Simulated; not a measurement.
`C[SiH2]C1C=N1` + `BN[SiH3]` → `BN([SiH3])[SiH2]C` + `C1=NC1` at 500 K and 1 bar (ligand exchange at the Si–C bond).

Program: an electronic-structure code. Geometries: PBE0-D4/def2-TZVP. ΔE: electronic, gas phase. CCSD(T)/CBS adds triple-zeta CCSD(T) − MP2 to the extrapolated MP2 energy (def2 sets, frozen cores). Each species was taken in one conformer, which may not be the lowest.

```tsv
species	CCSD(T)/CBS energy (Eh)	H − E (kJ/mol)	S (J/(mol·K))
`C[SiH2]C1C=N1`	-462.07352	281.7	411.3
`BN[SiH3]`	-372.22946	202.1	342.4
`BN([SiH3])[SiH2]C`	-701.80462	342.7	468.7
`C1=NC1`	-132.51911	141.1	274.3
```

H − E and S are ideal-gas, rigid-rotor, harmonic terms from PBE0-D4/def2-TZVP, for one conformer and one mirror image of each species. 1 Eh = 2625.50 kJ/mol, R = 8.31446 J/(mol·K).

Q: By hand: ΔE, ΔH, ΔS and ΔG.

A: ΔE = (-701.80462) + (-132.51911) − (-462.07352) − (-372.22946) = -0.02075 Eh = -54.5 kJ/mol. Δ(H − E) = 342.7 + 141.1 − 281.7 − 202.1 = 0.0, so ΔH = -54.5 kJ/mol. ΔS = 468.7 + 274.3 − 411.3 − 342.4 = -10.7 J/(mol·K). ΔG = -54.5 − 500 × (-10.7)/1000 = -49.1 kJ/mol.

Q: By hand: the equilibrium constant, and the temperature at which ΔG would vanish if ΔH and ΔS stayed fixed.

A: log₁₀ K = −ΔG/(RT ln 10) = 5.1. ΔG = 0 at ΔH/ΔS = 5093 K, far beyond where these terms or the molecules hold.

The number of gas molecules stays the same, so ΔS is small and ΔH decides. A doubt of 5 kJ/mol in ΔE shifts log₁₀ K by 0.5 here. Other conformers and mirror images would add mixing entropy, several J/(mol·K) or more a flexible species. Modes under 60 cm⁻¹, often nearly free rotors, make the harmonic entropy too high. These are equilibria of isolated gas molecules and say nothing of rates. Largest T1 diagnostic: 0.012 (customary marks: 0.02 for closed shells, 0.045 for open ones).

Wall times of runs on species here (6 to 15 atoms): PBE0-D4/def2-TZVP relaxation (4 runs), 7 to 37 s each on 2 to 4 threads, plus one NVIDIA H100 GPU for one of the runs; PBE0-D4/def2-TZVP vibrational analysis (4 runs), 30 s to 2.6 min each on 2 to 4 threads, plus one NVIDIA H100 GPU for one of the runs. They ran on various AMD EPYC and Arm Neoverse processors (where recorded). Some hosts and some GPUs were shared with other jobs. The program was a development build.
